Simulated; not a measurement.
Harmonic frequencies (cm⁻¹) at PBE0-D4/def2-TZVP from the program: 27, 77, 82, 200, 224, 256, 299, 331, 407, 534, 575, 756, 772, 790, 808, 874, 912, 935, 2235, 2261, 3896.

Each molecule was computed in one conformer, which needn't be the lowest.

(1) Which molecule is it?
A. `O[SiH2][Si](F)(Cl)Cl`
B. `F[SiH](Cl)O[SiH2]Cl`
C. `O[Si@H](Cl)[Si@H](F)Cl`
D. `F[Si](Cl)(Cl)O[SiH3]`

Answers

(1) C.

Wall-clock times of runs on species here: PBE0-D4/def2-TZVP vibrational analysis (4 runs), 3 to 3.4 min each. They ran on 4 threads of various AMD EPYC and Arm Neoverse processors. Shared hosts; development build.
